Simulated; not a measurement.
Input (SVWN5/def2-TZVPD):

Input:
```yaml
crystal:
  periodic: [false, false, false]
  atoms:
    - {symbol: Sn, position_ang: [-0.00000000, -0.00000000, -0.25264832]}
    - {symbol: O, position_ang: [0.00000000, 0.00000000, 1.57905201]}
basis:
  gaussian:
    orbitals: def2-TZVPD
hamiltonian:
  xc: {name: SVWN5}
magnetization: {spin_polarized: true, initial_magnetization: 2}
```

Output:

```
WARN dft: RAYON_NUM_THREADS=1 ignored (pool sized by the plan → 1); use --threads N
Functional definition: SVWN5
integrals: 0.02 GiB planned
588 factors; their error is unknown
mean field: 0.25 GiB planned
mean field evaluation 1: about -7840.3246 eV, gradient 5.6e1 eV
mean field evaluation 2: about -7623.7014 eV, gradient 1.5e2 eV
mean field evaluation 4: about -7850.5223 eV, gradient 1.9e1 eV
mean field evaluation 8: about -7852.6538 eV, gradient 1.4e0 eV
mean field evaluation 16: about -7852.6596 eV, gradient 2.8e-5 eV
mean field evaluation 32: about -7852.6596 eV, gradient 2.1e-6 eV
mean field evaluation 64: about -7852.6595 eV, gradient 1.2e-1 eV
mean field evaluation 96: about -7852.6087 eV, gradient 4.9e-1 eV
mean field -7852.65964800 eV, -288.5799193402 hartree, gradient 7.5e-6 eV, S^2 2.004144; 11 other end points of the search recorded, 0 dependent functions left out
reference -7852.65968239 eV, -288.5799206039 hartree; 16, 14 occupied and 80, 82 virtual orbitals, 588 factors
Total energy: -7852.65968239 eV, -288.5799206039 hartree
```
